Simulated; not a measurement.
Gas-phase electronic energies from the program, PBE0-D4/def2-TZVP geometries. CCSD(T)/CBS adds triple-zeta CCSD(T) − MP2 to the extrapolated MP2 energy (def2 sets, frozen cores). Functionals use def2-TZVPP. B3LYP here is the variant with VWN-RPA as its local correlation; programs differ in this. Each species was taken in one conformer, which may not be the lowest.

Consider the substitution at a C–Si bond: `C#C[SiH2]CC` + `OCF` → `CCOCF` + `C#C[SiH3]`.

| level | ΔE (kJ/mol) | difference from CCSD(T)/CBS |
| --- | --- | --- |
| r2SCAN-D4 | 62.0 | -3.0 |
| PBE | 61.1 | -3.9 |
| r2SCAN | 61.1 | -3.9 |
| B3LYP | 54.8 | -10.2 |
| HF/def2-TZVPP | 48.4 | -16.6 |
| CCSD/def2-TZVPP | 60.7 | -4.3 |
| MP2/def2-QZVPP | 70.9 | 5.9 |
| SCS-MP2/def2-QZVPP | 63.9 | -1.1 |
| HF/CBS(def2) | 48.4 | -16.6 |
| MP2/CBS(def2) | 72.3 | 7.3 |
| CCSD(T)/CBS | 65.0 | 0 |

Largest T1 diagnostic among the species: 0.013.

The D4 term adds +5.0 kJ/mol with B3LYP and +2.9 kJ/mol with PBE0; it sums over pairs of atoms, weighted by their polarisabilities, and B3LYP, whose exchange is more repulsive, gets the larger term. In def2-TZVPP, CCSD(T) changes the Hartree–Fock value by +13.2 kJ/mol (the triples alone add +0.9 kJ/mol) and MP2 changes it by +20.6 kJ/mol.

CCSD(T)/CBS has its own doubt, a few kJ/mol and more with outer-core shells, so smaller differences from it don't rank the levels.

Wall times of runs on species here (6 to 13 atoms): PBE0-D4/def2-TZVPP single point (4 runs), 0.85 to 3.1 s each; MP2/def2-QZVPP single point (4 runs), 4.3 to 30 s each; PBE0-D4/def2-TZVP relaxation (4 runs), 4.9 to 23 s each; CCSD(T)/def2-TZVPP single point (4 runs), 6.5 s to 3.2 min each. They ran on 2 to 4 threads of Arm Neoverse V2 (where recorded). Some hosts were shared with other jobs. The program was a development build.
